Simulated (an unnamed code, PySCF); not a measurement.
Constitutional and geometric isomers with formula C3H4O. Gas-phase values, no solvent. One relaxed conformer stands for each flexible species; it need not be the lowest. Strings in code marks are SMILES. Quantity: electronic energy of isomers of C3H4O relative to `CC=C=O`. Level 1: PBE-D3(BJ)/def2-TZVP // M06-2X/def2-TZVP (PySCF). Level 2: frozen-core CCSD(T)/cc-pVQZ // M06-2X/def2-TZVP (unnamed code).

| case | level 1 (kcal/mol) | level 2 (kcal/mol) |
|---|---|---|
| `O=C1CC1` | 19.3 | withheld |
| `C=C=CO` (C–C–O–H torsion 0°) | 25.9 | 24.4 |
| `CC#CO` | 33.6 | 29.2 |
| `C#CCO` (C–C–O–H torsion 51°) | 35.3 | 27.3 |
| `OC1C=C1` (H–O–C–C torsion 97°) | 44.4 | 41.7 |
| `CC1=CO1` | 68.5 | 68.4 |

Fit level 2 = a + b·x to the 5 complete rows by least squares, with x = level 1 in kcal/mol. Give a, b and the rms residual, and predict the withheld value.

Means of the 5 rows: x̄ = 41.54, ȳ = 38.2 kcal/mol. Σ(x − x̄)² = 1081.6 and Σ(x − x̄)(y − ȳ) = 1179.5, so b = 1.091 and a = ȳ − b·x̄ = -7.12 kcal/mol. The rms residual is 2.38 kcal/mol. At x = 19.3 the line gives 13.9 kcal/mol, outside the range of the fitted rows. The run for `O=C1CC1` gave 20.4 kcal/mol, so the line is off by 6.5 kcal/mol, more than twice the rms residual.

Codes: unnamed code, PySCF.
